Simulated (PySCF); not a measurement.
**Working out the ionisation energy of Rn⁺**

Rn⁺ [Xe] 4f14 5d10 6s2 6p5 (2P) → Rn²⁺ [Xe] 4f14 5d10 6s2 6p4 (3P). All numbers are calculated (PySCF 2.14, scalar relativity by spin-free X2C-1e, in aug-cc-pVTZ-DK3 (9s8p6d3f, 84 functions)). Frozen: [Xe] 4f14 5d10. Energies in hartree (1 hartree = 27.21139 eV):

| part | Rn⁺ (lower) | Rn²⁺ (upper) |
| --- | --- | --- |
| UHF | -23552.759509 | -23552.067048 |
| CCSD correlation | -0.117557 | -0.091087 |
| (T) | -0.003036 | -0.001933 |

**Question.** What does Hartree-Fock give?

**Answer.** (-23552.067048) − (-23552.759509) = 0.692461 hartree = 18.843 eV.

**Question.** What do CCSD and CCSD(T) give?

**Answer.** The CCSD correlation energies differ by 0.026470 hartree = 0.720 eV and the triples by 0.001103 hartree = 0.030 eV, so CCSD gives 19.563 eV and CCSD(T) 19.593 eV.

Reference: 18.99 ± 0.06 eV (theoretical estimate listed by NIST; NIST Atomic Spectra Database, ionization energies), between the lowest levels; spin-orbit coupling is absent from the calculation.

What remains against the reference includes basis incompleteness, the frozen core and higher excitations.
